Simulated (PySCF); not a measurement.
Stepwise substitution at one centre (Sn OCH3-C2H5). Isolated molecules, 0 K electronic values unless said otherwise. One relaxed conformer stands for each flexible species; it need not be the lowest. Strings in code marks are SMILES.

These are PySCF with PBE-D3(BJ)/def2-TZVP // PBE0-D4/def2-SVP values and carry that method's errors. All candidates: neutral, multiplicity 1. Excitations are Tamm–Dancoff values on a coarser integration grid. The basis has no diffuse functions, so Rydberg states are missing or too high.

```
Property                Value
-------------------  --------
LUMO                 -0.21 eV
HOMO                 -5.87 eV
S1 excitation (TDA)   5.78 eV
```

### Question
Which member has these values?
A) `C[O][Sn]([O]C)([O]C)[O]C`
B) `C[CH2][Sn]([CH2]C)([O]C)[O]C`
C) `C[CH2][Sn]([CH2]C)([CH2]C)[CH2]C`
D) `C[CH2][Sn]([O]C)([O]C)[O]C`

### Answer
C, `C[CH2][Sn]([CH2]C)([CH2]C)[CH2]C`. The others give `C[CH2][Sn]([CH2]C)([O]C)[O]C`: -1.01 eV, -5.64 eV, 4.76 eV; `C[O][Sn]([O]C)([O]C)[O]C`: -2.65 eV, -6.34 eV, 3.80 eV; `C[CH2][Sn]([O]C)([O]C)[O]C`: -1.75 eV, -5.92 eV, 4.32 eV
